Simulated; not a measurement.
Frontier orbitals of `F[SiH]1C[Se]1`.

```xyz
7

F     1.1764   -0.4629   -1.7418
Si    0.3739   -0.6920   -0.3886
C    -0.5430    0.7141    0.3208
Se    1.0665    0.2223    1.4875
H    -0.1679   -2.0603   -0.4188
H    -0.4256    1.7042   -0.1081
H    -1.4804    0.5747    0.8490
```

The species carries charge 0 and has multiplicity 1. Correlated methods include outer-core shells of Se, which these sets cover unevenly. Scalar relativity is left out up to krypton. The geometry is a stationary point of PBE0-D4/def2-TZVP. Basis def2-TZVPP.

```json
{"functional": "CAM-B3LYP", "HOMO (eV)": "-8.24", "LUMO (eV)": "0.44"}
```

Q: Give HOMO and LUMO (eV) with LDA (SPW92), PBE, revPBE, BLYP, r2SCAN, B97M-V, PBE0, B3LYP, r2SCANh, r2SCAN0, HSE06 (plane-wave form), BHLYP, LC-ωPBE, ωB97X-V, ωB97M-V, HF. (Estimate.)

A: The calculation gave: 
```tsv
functional	HOMO	LUMO
LDA (SPW92)	-5.99	-1.74
PBE	-5.85	-1.54
revPBE	-5.80	-1.46
BLYP	-5.66	-1.44
r2SCAN	-6.09	-1.31
B97M-V	-6.17	-1.29
PBE0	-6.98	-0.62
B3LYP	-6.73	-0.87
r2SCANh	-6.51	-0.97
r2SCAN0	-7.15	-0.48
HSE06 (plane-wave form)	-6.59	-1.00
BHLYP	-7.94	0.34
LC-ωPBE	-9.62	1.64
ωB97X-V	-9.26	1.51
ωB97M-V	-9.12	1.33
HF	-9.47	2.68
```

B3LYP here is the variant with VWN-RPA as its local correlation; programs differ in this. LC-ωPBE has ω = 0.4 bohr⁻¹. Positive LUMOs are unbound and depend on the basis.

Wall times of runs on this molecule (7 atoms): LC-wPBE/def2-TZVPP single point, 3.5 s; PBE0-D4/def2-TZVPP single point, 4.1 s; wB97X-V/def2-TZVPP single point, 11 s; wB97M-V/def2-TZVPP single point, 16 s; PBE0-D4/def2-TZVP relaxation, 40 s; PBE0-D4/def2-TZVP vibrational analysis, 2.2 min. They ran on 2 threads of Arm Neoverse V1. The hosts were shared with other jobs. The program was a development build.
